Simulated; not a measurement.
`F[SiH](F)[Si](F)(F)F` + CH₄ → `C[Si](F)(F)F` + `F[SiH2]F` at 500 K and 1 bar (formal exchange of groups at the Si–Si bond).

Program: an electronic-structure code. Geometries: PBE0-D4/def2-TZVP. ΔE: electronic, gas phase. CBS: MP2 limit from def2 TZ/QZ plus the TZ coupled-cluster correction, frozen cores. This one scheme is used for every species. One conformer a species, not always the lowest.

| species | CCSD(T)/CBS energy (Eh) | H − E (kJ/mol) | S (J/(mol·K)) |
| --- | --- | --- | --- |
| `F[SiH](F)[Si](F)(F)F` | -1078.06481 | 117.9 | 463.2 |
| CH₄ | -40.46206 | 135.6 | 206.8 |
| `C[Si](F)(F)F` | -628.55041 | 161.6 | 369.7 |
| `F[SiH2]F` | -489.99391 | 85.3 | 295.3 |

H − E and S are ideal-gas, rigid-rotor, harmonic terms from PBE0-D4/def2-TZVP, for one conformer and one mirror image of each species. 1 Eh = 2625.50 kJ/mol, R = 8.31446 J/(mol·K).

Task: By hand: ΔE, ΔH, ΔS and ΔG.

Result: ΔE = (-628.55041) + (-489.99391) − (-1078.06481) − (-40.46206) = -0.01745 Eh = -45.8 kJ/mol. Δ(H − E) = 161.6 + 85.3 − 117.9 − 135.6 = -6.6, so ΔH = -52.4 kJ/mol. ΔS = 369.7 + 295.3 − 463.2 − 206.8 = -5.0 J/(mol·K). ΔG = -52.4 − 500 × (-5.0)/1000 = -49.9 kJ/mol.

Task: By hand: the equilibrium constant, and the temperature at which ΔG would vanish if ΔH and ΔS stayed fixed.

Result: log₁₀ K = −ΔG/(RT ln 10) = 5.2. ΔG = 0 at ΔH/ΔS = 10480 K, far beyond where these terms or the molecules hold.

The number of gas molecules stays the same, so ΔS is small and ΔH decides. A doubt of 5 kJ/mol in ΔE shifts log₁₀ K by 0.5 here. Other conformers and mirror images would add mixing entropy, several J/(mol·K) or more a flexible species. Modes under 60 cm⁻¹, often nearly free rotors, make the harmonic entropy too high. These are equilibria of isolated gas molecules and say nothing of rates. Largest T1 diagnostic: 0.013 (customary marks: 0.02 for closed shells, 0.045 for open ones).

Wall-clock times of runs on species here (5 to 8 atoms): PBE0-D4/def2-TZVP relaxation (4 runs), 0.85 to 15 s each; PBE0-D4/def2-TZVP vibrational analysis (4 runs), 1.7 to 71 s each. They ran on 2 to 4 threads of AMD EPYC 9R45 or Arm Neoverse V2 (where recorded). Some hosts were shared, and the program was a development build.
